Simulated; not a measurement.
`F[Si](F)(F)BCl` + `SC[O][SnH3]` → `SCOBCl` + `F[Si](F)(F)[SnH3]`  (redistribution)

Program: an electronic-structure code. Geometries: PBE0-D4/def2-TZVP. ΔE: electronic, gas phase. CCSD(T)/CBS adds triple-zeta CCSD(T) − MP2 to the extrapolated MP2 energy (def2 sets, frozen cores). Functionals use def2-TZVPP. Elements past krypton have def2 core potentials. For Sn outer-core shells are correlated without core-valence functions, which leaves a few kJ/mol of doubt a bond. Each species was taken in one conformer, which may not be the lowest.

(1) Is it downhill or uphill in electronic energy at CCSD(T)/CBS, and by how much? (Best estimate.)

(2) What do these levels give: ωB97X-V, PBE, MP2/def2-TZVPP, SCS-MP2/def2-TZVPP, SCS-MP2/def2-QZVPP, CCSD/CBS(def2)? (Estimate.)

Largest T1 diagnostic among the species: 0.014.

## Answers

(1) Computed: Downhill: ΔE = -148.4 kJ/mol.

(2) Computed: ωB97X-V -152.1, PBE -156.1, MP2/def2-TZVPP -154.3, SCS-MP2/def2-TZVPP -150.3, SCS-MP2/def2-QZVPP -148.3, CCSD/CBS(def2) -150.7 kJ/mol.

From PBE to PBE0 (25 % exact exchange), in def2-TZVPP and without D4, ΔE moves by −4.0 kJ/mol. In def2-TZVPP, CCSD(T) changes the Hartree–Fock value by +6.1 kJ/mol (the triples alone add +2.3 kJ/mol) and MP2 changes it by +4.1 kJ/mol. The D4 term adds +5.4 kJ/mol with B3LYP and +2.6 kJ/mol with PBE0; it sums over pairs of atoms, weighted by their polarisabilities, and B3LYP, whose exchange is more repulsive, gets the larger term.

B3LYP here is the variant with VWN-RPA as its local correlation; programs differ in this.

Wall-clock times of runs on species here (7 to 10 atoms): PBE0-D4/def2-TZVPP single point (4 runs), 2.7 to 4 s each; MP2/def2-QZVPP single point (4 runs), 16 to 23 s each; PBE0-D4/def2-TZVP relaxation (4 runs), 26 s to 2.1 min each; CCSD(T)/def2-TZVPP single point (4 runs), 93 s to 3.6 min each. They ran on 4 threads of various Arm Neoverse processors. The hosts were shared, and the program was a development build.
